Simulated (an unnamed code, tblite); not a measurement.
Removing an electron: V(S2CMe)3 (C₆H₉S₆V). The state is a triplet with charge 0. Geometry: PBE-D4/def2-SVP. The unnamed code, gas phase; energy differences of separate SCF runs; the oxidised species was run as a doublet alone.

```xyz
22

V    -0.006    0.007   -0.026
S    -0.564    1.305    1.945
C    -0.170    2.644    0.961
C    -0.194    4.042    1.505
S     0.306    2.330   -0.648
H    -0.405    4.775    0.702
H    -0.941    4.138    2.317
H     0.802    4.289    1.933
S    -0.793   -2.134    0.794
C    -2.269   -1.672    0.069
C    -3.492   -2.534    0.179
S    -2.318   -0.168   -0.737
H    -4.158   -2.388   -0.694
H    -3.217   -3.602    0.276
H    -4.064   -2.249    1.089
S     2.343   -0.319    0.482
C     2.419   -0.948   -1.103
C     3.693   -1.517   -1.654
S     0.979   -0.956   -2.021
H     3.737   -1.397   -2.754
H     4.576   -1.042   -1.183
H     3.737   -2.606   -1.433
```

The xTB rows come from tblite.

Estimate orbital energies and vertical ionisation energies at: GFN1-xTB; GFN2-xTB; PBE-D4/def2-TZVP; r2SCAN-D4/def2-TZVP; PBE0-D4/def2-TZVP.


```tsv
level	−HOMO (eV)	vertical IE (eV)	−LUMO (eV)	HOMO–LUMO gap (eV)
GFN1-xTB	–	12.14	–	–
GFN2-xTB	–	11.93	–	–
PBE-D4/def2-TZVP	4.64	6.91	4.17	0.47
r2SCAN-D4/def2-TZVP	5.13	7.18	4.09	1.04
PBE0-D4/def2-TZVP	6.53	7.57	2.86	3.68
```

  HOMO and LUMO are the levels of the spin that leaves or enters (xTB has no such levels and no spin-polarisation term). Other spin states of the ions may lie lower, which would lower the ionisation energy or raise the affinity. Raw xTB energy differences between charge states are shifted by several eV; the methods need an empirical correction for them.

Wall times with 22 atoms in the input: PBE-D4/def2-TZVP single point in the unnamed code (2 runs), 39 to 87 s each on 8 threads; r2SCAN-D4/def2-TZVP single point in the unnamed code (2 runs), 93 s to 3.5 min each on 8 threads; PBE0-D4/def2-TZVP single point in the unnamed code (2 runs), 9.9 to 11 min each on 8 threads. They ran on Arm Neoverse N1. Each time covers all that its run computed. The hosts were shared, and the unnamed code was a development build.
